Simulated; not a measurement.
Isolated molecules relaxed with PBE0-D4/def2-TZVP; ΔE leaves out vibrations. CBS: MP2 limit from def2 TZ/QZ plus the TZ coupled-cluster correction, frozen cores. DFT in def2-TZVPP. For Br, Ga outer-core shells are correlated without core-valence functions, which leaves a few kJ/mol of doubt a bond. Scalar relativity is left out up to krypton.

Consider the cleavage of the Zn–Ga bond: `[F][GaH][ZnH]` + HBr → `[ZnH][Br]` + `[F][GaH2]`.

| species | r2SCAN0-D4 energy (Eh) |
| --- | --- |
| `[F][GaH][ZnH]` | -3805.22247 |
| HBr | -2574.74036 |
| `[ZnH][Br]` | -4354.13274 |
| `[F][GaH2]` | -2025.87503 |

(1) Work out ΔE.

Largest T1 diagnostic among the species: 0.016.

## Answers

(1) ΔE = (-4354.13274) + (-2025.87503) − (-3805.22247) − (-2574.74036) = -0.04494 Eh = -28.2 kcal/mol. CCSD(T)/CBS gives -27.0 kcal/mol.

In def2-TZVPP, CCSD(T) changes the Hartree–Fock value by +5.8 kcal/mol (the triples alone add +0.6 kcal/mol) and MP2 by +4.2 kcal/mol. From PBE to PBE0 (25 % exact exchange), in def2-TZVPP and without D4, ΔE moves by −2.4 kcal/mol. At CCSD(T), def2-SVP lies +1.5 kcal/mol from the extrapolated value and def2-TZVPP +0.5 kcal/mol.

Wall-clock times of runs on species here (2 to 5 atoms): CCSD(T)/def2-SVP single point (2 runs), 0.45 to 2.3 s each; PBE0-D4/def2-TZVP vibrational analysis (3 runs), 3.5 to 61 s each. They ran on 2 threads of AMD EPYC 7R13 or Arm Neoverse V2 (where recorded). Some hosts were shared, and the program was a development build.
